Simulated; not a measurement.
System: bromo(trifluoro)methane, CBrF3, net charge 0, singlet state. SMILES: FC(F)(F)Br
Geometry: optimised at B3LYP-D3(BJ)/def2-TZVP.

Wanted: atomisation energy (electronic, to ground-state atoms), in kJ/mol. Cores are frozen in the correlated levels unless marked. UHF or UKS for open shells. No spin-orbit coupling. Frozen are the shells of the preceding noble gas and the d and f shells that filled before the atom's block. No relativistic terms. The coupled-cluster limit lacks core correlation, which all-electron functionals hold. CBS marks a two-point X^-3 extrapolation of the correlation energy; Hartree-Fock from the larger set (for Q and 5 zeta extrapolated as (X+1)exp(-9√X)).

```tsv
level	program	atomisation energy (kJ/mol)	minus last row
revPBE-D4/def2-TZVPD	unnamed code + dftd4	1781.1	27.6
revPBE/def2-TZVPD	unnamed code	1748.5	-5.0
LC-wPBE-D3(BJ)/def2-TZVPD	unnamed code + dftd3	1775.9	22.4
wB97M-V/def2-TZVPD	unnamed code	1757.9	4.4
wB97X-V/def2-TZVPD	unnamed code	1760.7	7.2
B2PLYP-D3(BJ)/def2-TZVPD	unnamed code + dftd3	1730.9	-22.6
RI-MP2/cc-pVTZ	unnamed code	1799.6	46.1
CCSD/aug-cc-pVQZ	unnamed code	1679.0	-74.5
CCSD(T)/6-31G*	unnamed code	1639.0	-114.5
CCSD(T)/CBS(cc-pVQZ,cc-pV5Z)	unnamed code	1753.5	0.0
```
